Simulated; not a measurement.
The numbers below are computed, except where a source is named.
All-electron atom: Rn2+ in [Hg] 6p4 (the NIST ground configuration). Code: a radial shooting solver on a logarithmic mesh with Libxc functionals. Model: non-relativistic Kohn-Sham, PBEsol, spin-unpolarised, spherical densities, point nucleus; relativity is left out, which matters for an element this heavy.

Normalised radial functions P(r) = r R(r), r in bohr:

```
   r/bohr * 4f, o 5d, + 6s (the largest magnitude, 1.6, reaches the edge; | marks zero, & curves that meet)
 0.002616                             &+
 0.004095                             &+
 0.006409                             &+
  0.01011                             & +
  0.01583                             &+
  0.02477                             &o
  0.03877                           + * o
  0.06068                           + | *  o
  0.09498                             |+    *o
   0.1487                             |  &          *
   0.2346                      o    + |                        *
   0.3671                     o   +   |                          *
   0.5746                             |     +o         *
   0.8994                             |   +*             o
    1.408                  +          |*          o
    2.203                +            *  o
    3.448                         +   &
    5.441                             &
```

4f: eigenvalue -262.93 eV, 0 radial nodes, <r> = 0.399 bohr, 90 % of the charge inside 0.624 bohr. 5d: eigenvalue -71.255 eV, 2 radial nodes at r = 0.174, 0.483 bohr, <r> = 1.06 bohr, 90 % of the charge inside 1.56 bohr. 6s: eigenvalue -34.675 eV, 5 radial nodes at r = 0.0223, 0.0830, 0.206, 0.452, 1.01 bohr, <r> = 2.02 bohr, 90 % of the charge inside 2.87 bohr.

The run behind this took 0.14 s on one thread (processor not recorded).
